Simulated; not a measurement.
Calculated with an electronic-structure code (gas phase, PBE0-D4/def2-TZVP geometries, no zero-point term in ΔE). CCSD(T)/CBS is the MP2 limit (def2-TZVPP, def2-QZVPP) plus CCSD(T) − MP2 in def2-TZVPP, frozen cores. This one scheme is used for every species. Functionals use def2-TZVPP. B3LYP here is the variant with VWN-RPA as its local correlation; programs differ in this. One conformer a species, not always the lowest.

Reaction (formal exchange of groups at the Al–F bond): `[F][Al]([F])[SiH3]` + `C=C` → `C=[CH][Al]([F])[SiH3]` + H–F

```tsv
level	ΔE (kJ/mol)	difference from CCSD(T)/CBS
PBE-D4	169.5	-8.5
r2SCAN-D4	181.2	3.2
PBE0-D4	170.1	-7.9
B3LYP-D4	181.7	3.7
ωB97X-V	180.6	2.6
B2PLYP	186.9	8.9
r2SCAN	182.8	4.8
B3LYP	190.0	12.0
HF/def2-TZVPP	196.5	18.5
SCS-MP2/def2-TZVPP	182.1	4.1
CCSD/def2-TZVPP	180.7	2.7
CCSD(T)/def2-TZVPP	177.0	-1.0
HF/def2-QZVPP	199.4	21.4
SCS-MP2/def2-QZVPP	183.7	5.7
HF/CBS(def2)	199.8	21.8
MP2/CBS(def2)	178.3	0.3
CCSD(T)/CBS	178.0	0
```

Largest T1 diagnostic among the species: 0.014.

The D4 term adds −8.3 kJ/mol with B3LYP and −4.8 kJ/mol with PBE0; it sums over pairs of atoms, weighted by their polarisabilities, and B3LYP, whose exchange is more repulsive, gets the larger term. In def2-TZVPP, CCSD(T) changes the Hartree–Fock value by −19.5 kJ/mol (the triples alone add −3.7 kJ/mol) and MP2 changes it by −19.2 kJ/mol.

CCSD(T)/CBS has its own doubt, a few kJ/mol and more with outer-core shells, so smaller differences from it don't rank the levels.

Wall-clock times of runs on species here (2 to 11 atoms): PBE-D4/def2-TZVPP single point (4 runs), 0.2 to 2.1 s each; r2SCAN-D4/def2-TZVPP single point (4 runs), 0.5 to 4.9 s each; PBE0-D4/def2-TZVP relaxation (4 runs), 0.76 to 18 s each; CCSD(T)/def2-TZVPP single point (4 runs), 0.25 to 69 s each. They ran on 2 to 4 threads of AMD EPYC 7R13 or Intel Xeon at 2.8 GHz (where recorded). Some hosts were shared with other jobs. The program was a development build.
